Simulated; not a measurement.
Q: The mean radii <r> (bohr) of the occupied orbitals of an atom or ion are listed with their occupations. Calculated with a radial shooting solver on a logarithmic mesh with Libxc functionals: non-relativistic Kohn-Sham, PBE, spin-polarised, spherical densities, point nucleus.

| orbital | occ. | <r> |
|---|---|---|
| 1s up | 1 | 0.01558 |
| 1s down | 1 | 0.01558 |
| 2s up | 1 | 0.06442 |
| 2s down | 1 | 0.06441 |
| 2p up | 3 | 0.05426 |
| 2p down | 3 | 0.05426 |
| 3s up | 1 | 0.1506 |
| 3s down | 1 | 0.1507 |
| 3p up | 3 | 0.1416 |
| 3p down | 2 | 0.1416 |

Name the element and its charge. Open shells, if any, are filled with parallel spins first.

A: Z = 97, berkelium, charge +80: Bk80+ in [Ne] 3s2 3p5. The 1s radius gives Z: for a bare nucleus <r> = 1.5/Z, 0.01546 bohr for Z = 97, and screening makes it slightly larger (0.01558 here). The occupations add up to 17, and the charge is Z minus that.

Time and hardware: the calculation behind this needed 0.09 s of wall time on one thread (processor not recorded).
